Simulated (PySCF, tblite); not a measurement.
C4H12NPS.
Z-matrix (Å and degrees, GFN2-xTB geometry), rows numbered from 1:
```
C 
N   1  1.4484
C   2  1.4501  1  111.31
C   2  1.4462  1  111.41  3  -126.62
P   4  1.8462  2  109.98  1   -89.11
C   5  1.8280  4  103.50  2   -58.68
S   5  1.9329  4  114.73  2   172.59
H   1  1.1005  2  112.31  3    58.15
H   1  1.0893  2  109.11  3   -62.55
H   1  1.0892  2  109.53  3   178.66
H   3  1.0891  2  108.75  1    56.89
H   3  1.0892  2  109.45  1   175.27
H   3  1.0997  2  112.65  1   -63.49
H   4  1.1026  2  114.23  1    34.64
H   4  1.0966  2  110.82  1   155.74
H   5  1.3973  4  103.12  2    45.64
H   6  1.0876  5  109.77  4    44.55
H   6  1.0905  5  108.39  4   -76.27
H   6  1.0892  5  108.94  4   165.59
```

Method used: B3LYP/def2-SVPD in PySCF (dipole) on a GFN2-xTB geometry, gas phase.

Masses are those of the commonest isotopes; rigid-rotor values at the optimised geometry. The values belong to one conformer with, in the numbering `[CH3:1][N:2]([CH3:3])[CH2:4][P@H:5]([CH3:6])=[S:7]`, C1–N2–C4–P5 -89°, N2–C4–P5–C6 -59°.

**Question.** Give the principal moments of inertia and the rotational constants in cm⁻¹.

**Answer.** Ia = 150.38, Ib = 555.36, Ic = 599.78 u·Å²; 505379 MHz·u·Å²/I gives 3361, 910.0 and 842.6 MHz, that is A = 0.11210, B = 0.03035, C = 0.02811 cm⁻¹.

**Question.** What kind of rotor is it?

**Answer.** A near-prolate asymmetric top: κ = (2 × 910.0 − 3361 − 842.6)/(3361 − 842.6) = -0.95.

**Question.** What does the inertial defect say?

**Answer.** Not planar: Δ = Ic − Ia − Ib = -105.96 u·Å². For a rigid frame Δ = −2 Σ m c², so Σ m c² = 52.98 u·Å² lies off the ab plane: 18.67 from hydrogen and 34.32 from heavier atoms. The atom farthest from that plane is 1.71 Å away.

**Question.** Which types of transition are allowed, and where do some lines up to J = 5 fall?

**Answer.** The dipole components are |μa| = 4.98 D, |μb| = 1.47 D, |μc| = 0.57 D. Intensities carry the squares of the components, which stand as 1.00 : 0.09 : 0.01 (a : b : c). Some lines, for components of 0.1 D or more:

| type | branch | J(Ka,Kc) | MHz | lower level (cm⁻¹) |
| --- | --- | --- | --- | --- |
| b | R | 2(0,2) ← 1(1,1) | 1053 | 0.140 |
| b | Q | 2(1,1) ← 2(0,2) | 2587 | 0.175 |
| b | Q | 3(1,2) ← 3(0,3) | 2693 | 0.351 |
| b | Q | 5(1,4) ← 5(0,5) | 3028 | 0.875 |
| a | R | 2(1,2) ← 1(1,1) | 3438 | 0.140 |
| b | R | 2(1,2) ← 1(0,1) | 5889 | 0.058 |
| a | R | 4(2,2) ← 3(2,1) | 7023 | 0.682 |
| c | Q | 4(2,3) ← 4(1,3) | 7119 | 0.679 |
| b | Q | 3(2,1) ← 3(1,2) | 7259 | 0.440 |
| b | Q | 3(2,2) ← 3(1,3) | 7656 | 0.427 |
| a | R | 5(4,1) ← 4(4,0) | 8766 | 1.911 |
| c | R | 4(1,3) ← 3(0,3) | 9835 | 0.351 |
| b | Q | 3(3,1) ← 3(2,2) | 12423 | 0.682 |
| b | Q | 5(3,3) ← 5(2,4) | 12434 | 1.208 |
| c | R | 3(2,2) ← 2(1,2) | 12812 | 0.255 |
| c | R | 4(2,3) ← 3(1,3) | 14666 | 0.427 |
| b | R | 5(2,4) ← 4(1,3) | 15879 | 0.679 |
| b | Q | 5(4,1) ← 5(3,2) | 17387 | 1.623 |
| b | Q | 5(4,2) ← 5(3,3) | 17387 | 1.623 |
| b | Q | 4(4,0) ← 4(3,1) | 17389 | 1.331 |
| b | Q | 4(4,1) ← 4(3,2) | 17389 | 1.331 |
| b | R | 5(3,3) ← 4(2,2) | 21174 | 0.917 |
| c | R | 5(4,2) ← 4(3,2) | 26155 | 1.331 |
| c | R | 5(5,1) ← 4(4,1) | 31123 | 1.911 |

**Question.** Estimate the classical rotational partition function at 10 K, 298.15 K and 500 K.

**Answer.** Point group C1, symmetry number σ = 1; q = (√π/σ)·√((kT/h)³/(ABC)), k/h = 20836.6 MHz/K: 3320 at 10 K, 541000 at 298.15 K, 1170000 at 500 K.

Its GFN2-xTB frequencies are all real (lowest 21 cm⁻¹). These are rigid-rotor constants of the computed structure; measured ground-state constants (B0) also hold zero-point vibration. A rigid rotor knows nothing of internal rotation, which can split or shift real lines. Quadrupole hyperfine structure (14N) is left out.

Rough CPU time on one thread of a shared machine: about 2 min. This is the B3LYP/def2-SVPD job that gave the dipole, with the excitations it also computed.

Timing: one of the runs behind this, the TDDFT B3LYP/def2-SVPD run (19 atoms in its input), needed 2.5 min of wall time on one thread (processor not recorded).
